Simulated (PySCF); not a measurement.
# Interval between two levels of At+ by level of theory

At+ [Xe] 4f14 5d10 6s2 6p4 [3P2, M_J = 2] → At+ [Xe] 4f14 5d10 6s1 6p5 [3P2, M_J = 2], as a difference of total energies. Computed with PySCF 2.14 in x2c-SVPall-2c with one added diffuse shell each of s, p type (8s12p7d2f, 93 functions), with the two-component X2C-1e Hamiltonian. Correlated levels: [Kr] 4d10 4f14 frozen; the 22 highest virtual spinors dropped. "Screened" scales the spin-orbit matrix elements by Boettger's factors to mimic the two-electron term; Breit and QED terms are absent.

```csv
method,interval between two levels (cm⁻¹)
GHF (spin-free),115160
GMP2 (spin-free),109250
GHF (screened spin-orbit),120040
GMP2 (screened spin-orbit),113200
```

The labels give the starting determinants; with spin-orbit coupling the two ends relaxed to ⟨J²⟩ = 6.01, ⟨L²⟩ = 3.06, ⟨S²⟩ = 1.84 and ⟨J²⟩ = 6.02, ⟨L²⟩ = 2.27, ⟨S²⟩ = 2.27.
